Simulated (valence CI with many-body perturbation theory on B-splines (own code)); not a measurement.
**E1 transitions of Fl³¹⁺**

Method: configuration interaction combined with many-body perturbation theory (CI+MBPT): five valence electrons over a frozen Dirac-Fock core [Xe] 4f14 5d10, a basis of 7 s, 7 p, 7 d, 7 f, 4 g, 2 h functions for each j, with the one-electron correlation potential Σ1, the two-electron term Σ2, the three-electron term Σ3, Breit, model QED; selected CI, second order for the rest, scaled by the run's own slope (own B-spline code, finite nucleus).

No measured spectrum was set against this ion. As an estimate, large intervals hold to a few tenths of a per cent, small ones and those within an open d or f shell to about a per cent. Core correlation moves these levels by up to 29000 cm⁻¹, and in measured spectra 5 to 20 % of such shifts remained as error; rates that hang on mixing are uncertain with them. Among the levels kept, up to 380 cm⁻¹ of a level comes from second order outside the variational space, and about a tenth of that is noise between levels of different J, which matters for small intervals. The start configuration was taken from a lighter ion of the sequence.

Lines 1 to 50 of 188 in falling wavelength, among levels below 20.263 eV, chosen from the strongest by gf and those to the six lowest levels. Wavelengths and rates use the calculated energies. Electric multipoles are in the length gauge, E1 and E2 with the static RPA response of the core. Weak lines are less certain than strong ones. Lines between different terms over intervals too small for the method are left out, as are lines whose strength nearly cancels. Where a level lies close to another of its J and parity, the split of strength between their lines is uncertain. The highest levels of a list are the least certain.

Levels are named by their leading jj configuration (3d3/2^4 stands for four electrons in 3d with j = 3/2), which in mixed levels can hold well under half, so a name can repeat and another be missing. Letters in brackets count levels of one name in rising energy.

| λ vac (nm) | Upper | Lower | A (s⁻¹) | S (a.u.) with core polarisation | S without |
| --- | --- | --- | --- | --- | --- |
| 1997 | (5f5/2^3 5f7/2^2) J=9/2 [c] | (5f5/2^3 5f7/2 6s) J=7/2 [c] | 8.50e-01 | 3.34e-05 | 4.76e-05 |
| 1953 | (5f5/2^3 5f7/2^2) J=17/2 | (5f5/2^3 5f7/2 6s) J=15/2 [a] | 7.40e-01 | 4.90e-05 | 7.23e-05 |
| 1948 | (5f5/2^4 5f7/2) J=7/2 [a] | (5f5/2^4 6s) J=7/2 | 2.20e-01 | 6.42e-06 | 9.47e-06 |
| 1818 | (5f5/2^3 5f7/2^2) J=15/2 [b] | (5f5/2^3 5f7/2 6s) J=13/2 [b] | 1.94e+00 | 9.19e-05 | 1.36e-04 |
| 1801 | (5f5/2^3 5f7/2 6s) J=5/2 [c] | (5f5/2^3 5f7/2^2) J=7/2 [c] | 1.58e+00 | 2.74e-05 | 3.93e-05 |
| 1785 | (5f5/2^3 5f7/2^2) J=7/2 [b] | (5f5/2^3 5f7/2 6s) J=5/2 [b] | 3.02e+00 | 6.78e-05 | 9.79e-05 |
| 1779 | (5f5/2^3 5f7/2 6s) J=11/2 [b] | (5f5/2^3 5f7/2^2) J=11/2 | 1.51e+00 | 5.04e-05 | 7.43e-05 |
| 1651 | (5f5/2^3 5f7/2 6s) J=5/2 [d] | (5f5/2^3 5f7/2^2) J=7/2 [c] | 6.82e+00 | 9.08e-05 | 1.36e-04 |
| 1543 | (5f5/2^3 5f7/2 6s) J=11/2 [a] | (5f5/2^4 5f7/2) J=11/2 [b] | 1.84e+00 | 4.01e-05 | 5.95e-05 |
| 1348 | (5f5/2^3 5f7/2 6s) J=5/2 [c] | (5f5/2^3 5f7/2^2) J=5/2 [b] | 2.68e+00 | 1.95e-05 | 2.85e-05 |
| 1344 | (5f5/2^3 5f7/2 6s) J=15/2 [b] | (5f5/2^3 5f7/2^2) J=17/2 | 1.51e+00 | 2.90e-05 | 4.30e-05 |
| 1325 | (5f5/2^3 5f7/2 6s) J=9/2 [a] | (5f5/2^4 5f7/2) J=11/2 [b] | 2.87e+00 | 3.29e-05 | 4.72e-05 |
| 1262 | (5f5/2^3 5f7/2 6s) J=5/2 [d] | (5f5/2^3 5f7/2^2) J=5/2 [b] | 1.87e+00 | 1.11e-05 | 1.63e-05 |
| 1261 | (5f5/2^3 5f7/2^2) J=7/2 [b] | (5f5/2^3 5f7/2 6s) J=7/2 [b] | 6.74e+00 | 5.33e-05 | 7.87e-05 |
| 1212 | (5f5/2^3 5f7/2^2) J=7/2 [c] | (5f5/2^3 5f7/2 6s) J=5/2 [b] | 7.43e+00 | 5.23e-05 | 7.39e-05 |
| 1149 | (5f5/2^3 5f7/2 6s) J=5/2 [d] | (5f5/2^3 5f7/2^2) J=7/2 [b] | 1.02e+01 | 4.56e-05 | 6.78e-05 |
| 1132 | (5f5/2^3 5f7/2^2) J=9/2 [b] | (5f5/2^3 5f7/2 6s) J=11/2 [b] | 2.72e+00 | 1.94e-05 | 2.85e-05 |
| 1110 | (5f5/2^4 6s) J=9/2 | (5f5/2^4 5f7/2) J=7/2 [a] | 1.13e+00 | 7.64e-06 | 1.10e-05 |
| 1089 | (5f5/2^4 6s) J=1/2 | (5f5/2^4 5f7/2) J=3/2 [b] | 1.42e+01 | 1.81e-05 | 2.55e-05 |
| 1038 | (5f5/2^3 5f7/2 6s) J=9/2 [b] | (5f5/2^3 5f7/2^2) J=9/2 [a] | 2.14e+01 | 1.18e-04 | 1.75e-04 |
| 1009 | (5f5/2^3 5f7/2 6s) J=17/2 | (5f5/2^3 5f7/2^2) J=15/2 [a] | 2.17e+00 | 1.98e-05 | 2.86e-05 |
| 993.6 | (5f5/2^3 5f7/2^2) J=7/2 [b] | (5f5/2^3 5f7/2 6s) J=9/2 [b] | 3.27e+00 | 1.27e-05 | 1.92e-05 |
| 955.5 | (5f5/2^4 5f7/2) J=5/2 [a] | (5f5/2^4 6s) J=7/2 | 7.33e-02 | 1.89e-07 | 2.12e-07 |
| 945.4 | (5f5/2^3 5f7/2^2) J=7/2 [c] | (5f5/2^3 5f7/2 6s) J=7/2 [b] | 1.76e+01 | 5.86e-05 | 8.78e-05 |
| 880.1 | (5f5/2^3 5f7/2^2) J=9/2 [a] | (5f5/2^3 5f7/2 6s) J=9/2 [a] | 5.93e+00 | 2.00e-05 | 2.95e-05 |
| 832.3 | (5f5/2^4 6s) J=3/2 | (5f5/2^4 5f7/2) J=3/2 [a] | 4.31e+01 | 4.91e-05 | 7.05e-05 |
| 832.2 | (5f5/2^3 5f7/2 6s) J=15/2 [b] | (5f5/2^3 5f7/2^2) J=13/2 | 2.66e+00 | 1.21e-05 | 1.80e-05 |
| 819.1 | (5f5/2^3 5f7/2 6s) J=3/2 [b] | (5f5/2^3 5f7/2^2) J=1/2 | 7.88e+01 | 8.55e-05 | 1.28e-04 |
| 765.3 | (5f5/2^4 5f7/2) J=9/2 [a] | (5f5/2^4 6s) J=9/2 | 6.59e+00 | 1.46e-05 | 2.18e-05 |
| 745.9 | (5f5/2^3 5f7/2 6s) J=13/2 [b] | (5f5/2^3 5f7/2^2) J=15/2 [a] | 4.79e+01 | 1.37e-04 | 2.02e-04 |
| 740.5 | (5f5/2^3 5f7/2^2) J=9/2 [c] | (5f5/2^3 5f7/2 6s) J=11/2 [b] | 5.76e+00 | 1.15e-05 | 1.71e-05 |
| 660.1 | (5f5/2^3 5f7/2^2) J=5/2 [b] | (5f5/2^3 5f7/2 6s) J=5/2 [a] | 1.16e+01 | 9.85e-06 | 1.49e-05 |
| 654.5 | (5f5/2^3 5f7/2 6s) J=3/2 [b] | (5f5/2^3 5f7/2^2) J=3/2 [a] | 7.61e+01 | 4.21e-05 | 6.18e-05 |
| 651.0 | (5f5/2^4 6s) J=3/2 | (5f5/2^4 5f7/2) J=5/2 [a] | 9.88e+00 | 5.38e-06 | 7.55e-06 |
| 650.2 | (5f5/2^3 5f7/2 6s) J=15/2 [b] | (5f5/2^3 5f7/2^2) J=15/2 [a] | 2.30e+01 | 5.00e-05 | 7.29e-05 |
| 623.5 | (5f5/2^3 5f7/2^2) J=9/2 [c] | (5f5/2^3 5f7/2 6s) J=7/2 [b] | 5.44e+00 | 6.51e-06 | 9.77e-06 |
| 589.3 | (5f5/2^3 5f7/2^2) J=1/2 | (5f5/2^4 6s) J=1/2 | 1.38e+02 | 2.79e-05 | 4.13e-05 |
| 587.6 | (5f5/2^3 5f7/2^2) J=7/2 [c] | (5f5/2^3 5f7/2 6s) J=5/2 [a] | 2.03e+01 | 1.62e-05 | 2.46e-05 |
| 582.2 | (5f5/2^4 6s) J=5/2 | (5f5/2^4 5f7/2) J=3/2 [a] | 1.35e+01 | 7.91e-06 | 1.13e-05 |
| 550.3 | (5f5/2^3 5f7/2^2) J=9/2 [c] | (5f5/2^3 5f7/2 6s) J=9/2 [b] | 8.00e+01 | 6.58e-05 | 9.80e-05 |
| 550.3 | (5f5/2^3 5f7/2 6s) J=11/2 [a] | (5f5/2^4 5f7/2) J=9/2 [b] | 5.03e+01 | 4.97e-05 | 7.28e-05 |
| 547.8 | (5f5/2^3 5f7/2 6s) J=5/2 [d] | (5f5/2^3 5f7/2^2) J=7/2 [a] | 8.01e+01 | 3.90e-05 | 5.62e-05 |
| 521.0 | (5f5/2^4 5f7/2) J=11/2 [a] | (5f5/2^4 6s) J=9/2 | 1.23e+01 | 1.03e-05 | 1.40e-05 |
| 519.7 | (5f5/2^3 5f7/2 6s) J=9/2 [a] | (5f5/2^4 5f7/2) J=9/2 [b] | 1.29e+01 | 8.91e-06 | 1.35e-05 |
| 498.9 | (5f5/2^3 5f7/2^2) J=11/2 | (5f5/2^3 5f7/2 6s) J=9/2 [a] | 3.31e+01 | 2.43e-05 | 3.62e-05 |
| 498.7 | (5f5/2^3 5f7/2 6s) J=5/2 [c] | (5f5/2^3 5f7/2^2) J=3/2 [a] | 8.40e+01 | 3.09e-05 | 4.62e-05 |
| 493.4 | (5f5/2^3 5f7/2 6s) J=7/2 [c] | (5f5/2^3 5f7/2^2) J=5/2 [a] | 4.65e+01 | 2.20e-05 | 3.30e-05 |
| 487.3 | (5f5/2^4 6s) J=5/2 | (5f5/2^4 5f7/2) J=5/2 [a] | 7.71e+00 | 2.64e-06 | 3.28e-06 |
| 486.5 | (5f5/2^3 5f7/2 6s) J=5/2 [d] | (5f5/2^3 5f7/2^2) J=3/2 [a] | 1.61e+01 | 5.50e-06 | 8.16e-06 |
| 471.1 | (5f5/2^3 5f7/2^2) J=7/2 [b] | (5f5/2^3 5f7/2 6s) J=7/2 [a] | 2.79e+01 | 1.15e-05 | 1.69e-05 |

Time and hardware: the calculation behind this needed 26 min of wall time on one thread of Intel Xeon at 2.3 GHz. The host was shared with other jobs.
